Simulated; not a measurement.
C10H14O6W⁺, that is cis-WO2(acac)2 with one electron fewer. The state is a doublet with charge 1. Geometry PBE-D4/def2-SVP, that of the neutral singlet; atoms count from 1.

```csv
atom,x (Å),y (Å),z (Å)
W1,-1.7229,-0.8686,0.2598
O2,-2.1564,-2.4975,-0.1362
O3,-3.1585,-0.1787,0.9392
O4,0.3258,-1.1766,-0.5855
C5,0.8431,-0.8403,-1.6957
C6,2.2905,-1.2099,-1.9076
C7,0.1233,-0.1588,-2.7197
C8,-1.2251,0.1898,-2.6118
C9,-1.9535,0.8761,-3.7322
O10,-1.9650,-0.0370,-1.5646
H11,2.7013,-0.8279,-2.8599
H12,2.8925,-0.8262,-1.0590
H13,2.3849,-2.3154,-1.8870
H14,0.6466,0.0921,-3.6517
H15,-1.3082,1.0524,-4.6119
H16,-2.3587,1.8424,-3.3669
H17,-2.8276,0.2607,-4.0302
O18,-0.7720,-1.3432,1.9770
C19,0.0720,-0.7700,2.7862
C20,0.4637,-1.6237,3.9587
C21,0.5867,0.5170,2.6128
C22,0.2174,1.3723,1.5342
C23,0.7964,2.7624,1.4402
O24,-0.6017,1.0335,0.6246
H25,1.1755,-1.1153,4.6340
H26,-0.4480,-1.9064,4.5249
H27,0.9106,-2.5697,3.5890
H28,1.3000,0.8907,3.3590
H29,1.5595,2.9680,2.2127
H30,-0.0266,3.5007,1.5357
H31,1.2345,2.9074,0.4320
```

In the def2 sets W takes a core potential; there is no spin–orbit coupling. Single mean-field runs in def2-TZVP are fitted with def2-universal-jkfit.

Q: Estimate the Mulliken populations of the heavy atoms from the PBE0/def2-TZVP orbitals of the program.

A: 
```json
{"atom": "W1", "charge (e)": "1.35", "spin (α − β)": "-0.10", "d electrons": "3.43"}
{"atom": "O2", "charge (e)": "-0.36", "spin (α − β)": "0.11", "d electrons": "–"}
{"atom": "O3", "charge (e)": "-0.36", "spin (α − β)": "0.11", "d electrons": "–"}
{"atom": "O4", "charge (e)": "-0.41", "spin (α − β)": "0.13", "d electrons": "–"}
{"atom": "C5", "charge (e)": "0.41", "spin (α − β)": "-0.06", "d electrons": "–"}
{"atom": "C6", "charge (e)": "-0.38", "spin (α − β)": "0.00", "d electrons": "–"}
{"atom": "C7", "charge (e)": "-0.34", "spin (α − β)": "0.31", "d electrons": "–"}
{"atom": "C8", "charge (e)": "0.39", "spin (α − β)": "-0.02", "d electrons": "–"}
{"atom": "C9", "charge (e)": "-0.37", "spin (α − β)": "0.00", "d electrons": "–"}
{"atom": "O10", "charge (e)": "-0.35", "spin (α − β)": "0.10", "d electrons": "–"}
{"atom": "O18", "charge (e)": "-0.35", "spin (α − β)": "0.09", "d electrons": "–"}
{"atom": "C19", "charge (e)": "0.39", "spin (α − β)": "-0.02", "d electrons": "–"}
{"atom": "C20", "charge (e)": "-0.37", "spin (α − β)": "0.00", "d electrons": "–"}
{"atom": "C21", "charge (e)": "-0.34", "spin (α − β)": "0.31", "d electrons": "–"}
{"atom": "C22", "charge (e)": "0.41", "spin (α − β)": "-0.06", "d electrons": "–"}
{"atom": "C23", "charge (e)": "-0.38", "spin (α − β)": "0.00", "d electrons": "–"}
{"atom": "O24", "charge (e)": "-0.41", "spin (α − β)": "0.13", "d electrons": "–"}
```
Mulliken values and Mayer orders depend strongly on the basis.

Q: Where does the spin sit?

A: Summed by element: W -0.10, O 0.67, C 0.46, H -0.03, of 1 unpaired in all. Largest on single atoms: C7 0.31, C21 0.31, O4 0.13.

Q: And the Mayer bond orders between bonded heavy atoms (over 0.3)?

A: W1–O2 2.11 (1.73 Å); W1–O3 2.11 (1.73 Å); W1–O4 0.39 (2.24 Å); W1–O10 0.70 (2.02 Å); W1–O18 0.70 (2.02 Å); W1–O24 0.38 (2.24 Å); O4–C5 1.48 (1.27 Å); C5–C6 0.99 (1.51 Å); C5–C7 1.25 (1.43 Å); C7–C8 1.35 (1.40 Å); C8–C9 1.00 (1.50 Å); C8–O10 1.36 (1.30 Å); O18–C19 1.36 (1.30 Å); C19–C20 1.00 (1.50 Å); C19–C21 1.35 (1.40 Å); C21–C22 1.25 (1.43 Å); C22–C23 0.99 (1.51 Å); C22–O24 1.48 (1.27 Å).
